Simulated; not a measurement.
Species: the americium ion Am74+. Configuration: [Ar] 3d3. All-electron calculation, non-relativistic Kohn-Sham, TPSS, spin-polarised, spherical densities, point nucleus; open shells are filled with parallel spins first (spin-orbit coupling, left out, can overturn this in heavy ions); meta-GGA in the generalised Kohn-Sham scheme; relativity is left out, which matters for an element this heavy. Program: a radial shooting solver on a logarithmic mesh with Libxc functionals.

Radial electron density D(r) = 4 pi r^2 rho(r):

r (bohr)   D(r) (e/bohr)   spin D(r)
0.0006575          2.961  -0.0000729
0.0007354          3.650  -0.0000899
0.000816           4.426   -0.000109
0.0009127          5.436   -0.000134
0.001021           6.663   -0.000164
0.001133           8.031   -0.000197
0.001267           9.794   -0.000241
0.001406           11.74   -0.000288
0.001572           14.24   -0.000349
0.001745           16.96   -0.000416
0.001952           20.41   -0.000499
0.002183           24.43   -0.000597
0.002422           28.75   -0.000700
0.002709           34.06   -0.000827
0.003006           39.65   -0.000958
0.003362           46.37    -0.00111
0.003761           53.80    -0.00128
0.004173           61.28    -0.00143
0.004668           69.85    -0.00160
0.005179           78.13    -0.00172
0.005793           87.14    -0.00180
0.006479           95.93    -0.00177
0.00719            103.6    -0.00157
0.008042           110.8   -0.001000
0.008923           116.3   0.0000723
0.009981           120.5     0.00225
0.01107            122.6     0.00588
0.01239            122.8      0.0128
0.01385            121.3      0.0250
0.01537            118.8      0.0444
0.0172             115.8      0.0797
0.01908            113.6       0.134
0.02134            113.0       0.232
0.02387            115.4       0.391
0.02649            120.8       0.626
0.02963            129.6        1.02
0.03287            139.6        1.57
0.03677            150.2        2.44
0.0408             157.7        3.60
0.04563            160.4        5.31
0.05104            155.8        7.57
0.05664            144.9        10.2
0.06335            128.1        13.5
0.07029            111.1        16.9
0.07862            95.66        20.6
0.08794            86.91        23.7
0.09758            85.71        25.7
0.1091             89.68        26.3
0.1211             93.97        25.2
0.1355             94.05        22.2
0.1515             86.08        17.9
0.1681             71.71        13.3
0.188              52.08        8.75
0.2086             34.09        5.30
0.2334             18.60        2.70
0.259              9.120        1.26
0.2896             3.547       0.469
0.324              1.127       0.145
0.3595            0.3179      0.0402
0.4021           0.06405     0.00806
0.4461           0.01132     0.00143
0.499           0.001308    0.000168

D(r) has 3 maxima, at r = 0.0119, 0.0453, 0.128 bohr, and minima at 0.0207, 0.0945 bohr, inside which lie 1.94, 11.12 electrons.

Cost: the run behind this needed 0.12 s (wall time) on one thread (processor not recorded).
